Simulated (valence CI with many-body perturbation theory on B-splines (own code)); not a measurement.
Forbidden lines of Og103+

Computed by relativistic CI+MBPT: five valence electrons over a frozen Dirac-Fock core [Ne], a basis of 11 s, 11 p, 10 d, 8 f, 5 g, 2 h functions for each j, with the one-electron correlation potential Σ1 (screened to all orders), the two-electron term Σ2, the three-electron term Σ3, Breit, model QED; selected single and double excitations, second order for the rest, scaled by the run's own slope (own B-spline code, finite nucleus).

No measured spectrum was set against this ion. As an estimate, large intervals hold to a few tenths of a per cent, small ones and those within an open d or f shell to about a per cent. Among the levels kept, up to 4400 cm⁻¹ of a level comes from second order outside the variational space, and about a tenth of that is noise between levels of different J, which matters for small intervals. The start configuration was taken from a lighter ion of the sequence.

Lines 51 to 78 of 78 in falling wavelength, among levels below 712.03 Ry, chosen from the decays that carry over 1 % of a level's rate. Wavelengths and rates use the calculated energies. Electric multipoles are in the length gauge, E1 and E2 with the static RPA response of the core. S is in atomic units (e²a₀⁴ for E2 and M2, e²a₀⁶ for E3), for M1 in squared Bohr magnetons. Weak lines are less certain than strong ones. Lines between different terms over intervals too small for the method are left out, as are lines whose strength nearly cancels.

Levels are named by their leading jj configuration (3d3/2^4 stands for four electrons in 3d with j = 3/2), which in mixed levels can hold well under half, so a name can repeat and another be missing. Letters in brackets count levels of one name in rising energy.

| λ vac (Å) | Upper | Lower | Type | A (s⁻¹) | S (a.u.) |
| --- | --- | --- | --- | --- | --- |
| 3.011 | (3s^2 3p3/2^2 3d5/2) J=5/2 [a] | (3s^2 3p1/2 3p3/2 3d5/2) J=9/2 | E2 | 7.46e+10 | 9.90e-05 |
| 2.998 | (3s^2 3p3/2^2 3d5/2) J=5/2 [a] | (3s^2 3p1/2 3p3/2 3d5/2) J=7/2 [a] | M1 | 2.53e+11 | 1.52e+00 |
| 2.855 | (3s 3p1/2^2 3p3/2 3d5/2) J=9/2 | (3s^2 3p1/2^2 3d5/2) J=5/2 | M2 | 2.87e+09 | 4.85e-06 |
| 2.583 | (3s 3p1/2^2 3p3/2 3d3/2) J=5/2 [a] | (3s^2 3p1/2^2 3p3/2) J=3/2 | E2 | 7.49e+10 | 4.62e-05 |
| 2.581 | (3s 3p1/2^2 3d3/2 3d5/2) J=7/2 [a] | (3s^2 3p1/2^2 3d5/2) J=5/2 | E2 | 7.49e+10 | 6.13e-05 |
| 2.577 | (3s 3p1/2^2 3d3/2^2) J=3/2 | (3s^2 3p1/2^2 3d3/2) J=3/2 | E2 | 6.72e+10 | 2.73e-05 |
| 2.573 | (3s 3p1/2^2 3p3/2 3d3/2) J=7/2 | (3s^2 3p1/2^2 3p3/2) J=3/2 | E2 | 1.24e+11 | 9.97e-05 |
| 2.567 | (3s 3p1/2^2 3d3/2^2) J=5/2 | (3s^2 3p1/2^2 3d3/2) J=3/2 | E2 | 2.49e+11 | 1.48e-04 |
| 2.566 | (3s 3p1/2^2 3d3/2 3d5/2) J=9/2 | (3s^2 3p1/2^2 3d5/2) J=5/2 | E2 | 1.44e+11 | 1.43e-04 |
| 2.560 | (3s 3p1/2^2 3d3/2 3d5/2) J=5/2 [b] | (3s^2 3p1/2^2 3d5/2) J=5/2 | E2 | 1.46e+11 | 8.62e-05 |
| 2.556 | (3s 3p1/2^2 3d3/2 3d5/2) J=7/2 [b] | (3s^2 3p1/2^2 3d5/2) J=5/2 | E2 | 6.16e+10 | 4.80e-05 |
| 2.552 | (3s 3p1/2^2 3d3/2 3d5/2) J=3/2 [b] | (3s^2 3p1/2^2 3d5/2) J=5/2 | E2 | 1.36e+11 | 5.25e-05 |
| 2.546 | (3s 3p1/2^2 3d3/2 3d5/2) J=1/2 | (3s^2 3p1/2^2 3d5/2) J=5/2 | E2 | 1.48e+11 | 2.83e-05 |
| 2.545 | (3s 3p1/2^2 3d3/2^2) J=1/2 | (3s^2 3p1/2^2 3d3/2) J=3/2 | E2 | 1.84e+11 | 3.50e-05 |
| 2.245 | (3s 3p1/2^2 3d3/2 3d5/2) J=5/2 [a] | (3s^2 3p1/2^2 3d3/2) J=3/2 | E2 | 1.01e+11 | 3.09e-05 |
| 2.241 | (3s 3p1/2^2 3p3/2 3d5/2) J=7/2 [a] | (3s^2 3p1/2^2 3p3/2) J=3/2 | E2 | 2.29e+11 | 9.25e-05 |
| 2.237 | (3s 3p1/2^2 3p3/2 3d5/2) J=3/2 [a] | (3s^2 3p1/2^2 3p3/2) J=3/2 | E2 | 4.68e+11 | 9.36e-05 |
| 2.236 | (3s 3p1/2^2 3d5/2^2) J=5/2 | (3s^2 3p1/2^2 3d5/2) J=5/2 | E2 | 2.38e+11 | 7.11e-05 |
| 2.231 | (3s 3p1/2^2 3d3/2 3d5/2) J=5/2 [b] | (3s^2 3p1/2^2 3d3/2) J=3/2 | E2 | 3.84e+11 | 1.14e-04 |
| 2.230 | (3s 3p1/2^2 3d5/2^2) J=7/2 | (3s^2 3p1/2^2 3d5/2) J=5/2 | E2 | 7.85e+11 | 3.09e-04 |
| 2.228 | (3s 3p1/2^2 3d3/2 3d5/2) J=7/2 [b] | (3s^2 3p1/2^2 3d3/2) J=3/2 | E2 | 4.53e+11 | 1.78e-04 |
| 2.226 | (3s 3p1/2^2 3d5/2^2) J=3/2 | (3s^2 3p1/2^2 3d5/2) J=5/2 | E2 | 6.49e+11 | 1.27e-04 |
| 2.225 | (3s 3p1/2^2 3d3/2 3d5/2) J=3/2 [b] | (3s^2 3p1/2^2 3d3/2) J=3/2 | E2 | 4.45e+11 | 8.67e-05 |
| 2.221 | (3s 3p1/2^2 3p3/2 3d5/2) J=1/2 | (3s^2 3p1/2^2 3p3/2) J=3/2 | E2 | 4.54e+11 | 4.38e-05 |
| 2.220 | (3s 3p1/2^2 3d3/2 3d5/2) J=1/2 | (3s^2 3p1/2^2 3d3/2) J=3/2 | E2 | 4.94e+11 | 4.76e-05 |
| 2.213 | (3s 3p1/2^2 3d5/2^2) J=1/2 | (3s^2 3p1/2^2 3d5/2) J=5/2 | E2 | 3.90e+11 | 3.69e-05 |
| 1.896 | (3s^2 3p1/2^2 4p1/2) J=1/2 | (3s^2 3p1/2^2 3p3/2) J=3/2 | E2 | 3.01e+12 | 1.31e-04 |
| 1.519 | (3s^2 3p1/2^2 4p3/2) J=3/2 | (3s^2 3p1/2^2 3p3/2) J=3/2 | E2 | 2.12e+12 | 6.11e-05 |

Cost: the calculation behind this needed 3 min (wall time) on one thread of Arm Neoverse V1. The host was shared, so the time is rough.
